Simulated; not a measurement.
Dispersion coefficients C6 (hartree bohr^6) between ground-configuration atoms and ions, from the Casimir-Polder integral (3/pi) of alpha_A(iw) alpha_B(iw). Calculated with a radial shooting solver on a logarithmic mesh with Libxc functionals: scalar-relativistic Kohn-Sham, exchange-only LDA, spin-polarised, spherical densities, finite nucleus; open shells are filled with parallel spins first (spin-orbit coupling, left out, can overturn this in heavy ions); Fermi nuclear charge, rms radius of each element as measured or else 0.836 A^(1/3) + 0.57 fm. Response by self-consistent Sternheimer equations with the Hartree and adiabatic exchange-only LDA kernel, the relativistic mass of each level held fixed and spin-orbit coupling left out. For heavy and open-shell atoms this level of theory can miss by tens of per cent.

C6,Zn2+,O+,Th+,H,Md+
Zn2+,8.552,,,,
O+,6.796,5.532,,,
Th+,81.22,69.19,1233,,
H,7.897,6.769,112.9,10.67,
Md+,49.91,41.79,699.1,64.21,401.6

Static polarisabilities (bohr^3): Zn2+ ([Ar] 3d10) 3.143, O+ ([He] 2s2 2p3) 2.780, Th+ ([Rn] 6d1 7s2) 85.97, H (1s1) 6.436, Md+ ([Rn] 5f13 7s1) 47.33. The combination rule 2 Ca Cb / ((alpha_b/alpha_a) Ca + (alpha_a/alpha_b) Cb) gives 37.73 for O+-Md+, against 41.79 from the integral.

Time and hardware: 5 timed runs behind this took 0.05 to 2 s of wall time each (median 0.55 s), on one thread (processor not recorded).
